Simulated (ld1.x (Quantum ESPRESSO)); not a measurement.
# Pseudopotential generation for thulium (Tm): TM, LDA (PZ), scalar-relativistic.

ld1.x (Quantum ESPRESSO) 7.5 was run on this input:

```
&input
   title='Tm', zed=69., rel=1, dft='PZ', iswitch=3,
   config='[Xe] 4f12 5d1 6s1 6p0',
   nld=3, rlderiv=1.90, eminld=-7.0, emaxld=5.0, deld=0.02
 /
 &inputp
   pseudotype=2, tm=.true., lloc=-2, rcloc=1.05,
   nlcc=.false.,
   file_pseudopw='Tm.UPF', file_wfcaegen='ae.wfc', file_wfcncgen='nc.wfc', file_beta='beta', file_chi='chi'
 /
3
5S  1  0   2.00   0.00  1.35  1.35  0.0
5P  2  1   6.00   0.00  1.40  1.40  0.0
5D  3  2   1.00   0.00  1.75  1.75  0.0
 &test
   configts(1)='5s2 5p6 5d1 6s1 6p0'
 /
```

Command:

```bash
ld1.x < Tm.in > Tm.out
```

The program printed (shortened: banner, matrices, multipoles, cross overlaps and the repeated all-electron block are left out):

```
[... start of the log left out ...]
     s(6P/6P) =  1.000000  <r> =   4.4034  <r2> =   21.8521  r(max) =   3.8225

     ------------------------ End of All-electron run ------------------------

     --------------------- Generating NC pseudopotential ---------------------

      Generating local potential from pseudized AE potential:
      Matching radius rcloc =   1.0500
      Enforcing V''(0)=0 (lloc=-2)

      Local pseudo, rcloc= 1.042 Estimated cut-off energy=    29.14 Ry

      Wfc   5S  rcut= 1.338  Using Troullier-Martins method

      Wfc   5P  rcut= 1.406  Using Troullier-Martins method

      Wfc   5D  rcut= 1.761  Using Troullier-Martins method

       Warning: n=2, l=0 expected 1 nodes, found 2
       Setting wfc to zero for this iteration
       (This warning will only be printed once per wavefunction)

     ------------------- End of pseudopotential generation -------------------

     Computing logarithmic derivative in   1.91011

       Warning: n=3, l=2 expected 0 nodes, found 1
       Setting wfc to zero for this iteration
       (This warning will only be printed once per wavefunction)

 %%%%%%%%%%%%%%%%%%%%%%%%%%%%%%%%%%%%%%%%%%%%%%%%%%%%%%%%%%%%%%%%%%%%%%%%%%%%%%
     Error in routine run_pseudo (1):
     Errors in PS-KS equation
 %%%%%%%%%%%%%%%%%%%%%%%%%%%%%%%%%%%%%%%%%%%%%%%%%%%%%%%%%%%%%%%%%%%%%%%%%%%%%%

     stopping ...
```

The run stopped because the pseudo-atom solver did not find the valence states with the expected number of nodes, which is the usual sign of a ghost state.

The run took about 0.43 s on one core of a shared server CPU.
